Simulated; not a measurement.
System: C2H3B, charge 0, singlet. C2H3B (SMILES C(#C)B).
B3LYP-D3(BJ)/def2-TZVP minimum from the program:
```xyz
6

B     -1.1930    -0.0411    -0.7163
C      0.0924     0.0032     0.0555
C      1.1290     0.0389     0.6778
H      2.0405     0.0703     1.2251
H     -1.9423     0.8818    -0.6750
H     -1.4612    -0.9990    -1.3685
```

Total energies in cc-pVTZ, 14 correlated electrons, 3 frozen orbitals. Radicals and triplets start from unrestricted determinants; spin-orbit coupling is neglected. Correlated methods leave the cores frozen. No relativity.

```csv
method,program,energy (Eh),minus CCSDT(Q) (mEh)
HF,unnamed code,-102.12497,444.47
MP2,unnamed code,-102.52428,45.16
CCSD,unnamed code,-102.54684,22.59
CCSD(T),unnamed code,-102.56758,1.85
CCSDT(Q),unnamed code,-102.56944,0.00
```

Rough core times of the program's runs on a shared machine: CCSD(T) under 20 s, CCSDT(Q) 20 min.
